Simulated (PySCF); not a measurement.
Screening by computed properties: pick the candidate that meets the target.

Each SMILES stands for a single optimised conformer of the isolated species, non-relativistic unless stated. Electronic properties by PySCF.

Dipoles, sizes and rotational constants follow the conformer. The torsions of the flexible species, by atom-mapped SMILES:
- `[CH3:1][CH2:2][S:3][C@@H:4]1[CH2:5][Si@H:6]1[CH:7]1[CH2:8][CH2:9]1`: C1–C2–S3–C4 -75°, C2–S3–C4–C5 -68°, C5–Si6–C7–C8 -127°
- `[CH2:1]=[CH:2][SiH2:3][CH2:4]/[C:5]([CH3:6])=[CH:7]/[S:8][CH3:9]`: C1–C2–Si3–C4 121°, C2–Si3–C4–C5 56°, Si3–C4–C5–C6 82°, C5–C7–S8–C9 166°
- `[CH3:1][O:2][C@@H:3]([CH3:4])[C:5]([CH3:6])([CH3:7])[C:8](=[O:9])[F:10]`: C1–O2–C3–C4 74°, O2–C3–C5–C6 -59°, C3–C5–C8–O9 130°
- `[CH3:1][C@@H:2]([F:3])[SiH2:4][Si@@H:5]([SiH3:6])[PH2:7]`: C1–C2–Si4–Si5 -161°, C2–Si4–Si5–Si6 59°, H–P7–Si5–Si4 -173°, H–P7–Si5–Si4 -80°
- `[CH2:1]=[CH:2][SiH2:3][P:4]([SiH3:5])[SiH2:6][CH2:7][SiH3:8]`: C1–C2–Si3–P4 -117°, C2–Si3–P4–Si5 179°, Si3–P4–Si6–C7 -78°, P4–Si6–C7–Si8 -179°
- `[F:1][SiH:2]([F:3])[C:4]1=[CH:5][CH:6]=[CH:7][CH2:8][SiH+:9]1`: F1–Si2–C4–C5 127°

(1) Wanted: HOMO energy above -6.2 eV (PBE0/pcSseg-1) and dipole moment below 2 D (PBE0/pcSseg-1), at GFN2-xTB geometries. Which candidate meets both?
A. `CC(=S)C#CC(C)(C)C`
B. `C[C@@H](F)[SiH2][Si@@H]([SiH3])P`
C. `CO[C@@H](C)C(C)(C)C(=O)F`
D. `S(CC)[C@H]1[Si@@H](C1)C1CC1`
E. `C=C[SiH2]C/C(C)=C/SC`
F. `[SiH2](C=C)P([SiH3])[SiH2]C[SiH3]`

(2) Wanted: smallest rotational constant above 0.6 GHz (GFN2-xTB) and HOMO–LUMO gap above 7 eV (PBE0/pcSseg-1), at GFN2-xTB geometries. Which candidate meets both?
A. `F[SiH](F)C1=CC=CC[SiH+]1`
B. `CCS[C@@H]1C[Si@H]1C1CC1`
C. `CO[C@@H](C)C(C)(C)C(=O)F`
D. `CC(=S)C#CC(C)(C)C`

Answers

(1) E. Computed values:
```csv
species,HOMO energy,dipole moment
CO[C@@H](C)C(C)(C)C(=O)F,-7.72 eV,3.25 D
C[C@@H](F)[SiH2][Si@@H]([SiH3])P,-7.32 eV,0.95 D
[SiH2](C=C)P([SiH3])[SiH2]C[SiH3],-7.04 eV,1.13 D
CC(=S)C#CC(C)(C)C,-6.25 eV,3.65 D
S(CC)[C@H]1[Si@@H](C1)C1CC1,-6.06 eV,2.19 D
C=C[SiH2]C/C(C)=C/SC,-5.67 eV,1.50 D
```

(2) C. Computed values:
| species | smallest rotational constant | HOMO–LUMO gap |
| --- | --- | --- |
| CCS[C@@H]1C[Si@H]1C1CC1 | 0.443 GHz | 6.31 eV |
| CC(=S)C#CC(C)(C)C | 0.550 GHz | 3.83 eV |
| F[SiH](F)C1=CC=CC[SiH+]1 | 0.633 GHz | 4.11 eV |
| CO[C@@H](C)C(C)(C)C(=O)F | 0.867 GHz | 7.38 eV |

Timing: 7 timed runs behind this (PBE0/pcSseg-1 NMR shielding; inputs of 16 to 23 atoms) took 38 s to 2.7 min of wall time each (median 66 s), on one thread of various Arm Neoverse and Intel Xeon processors. The hosts were shared with other jobs, which can slow a run.
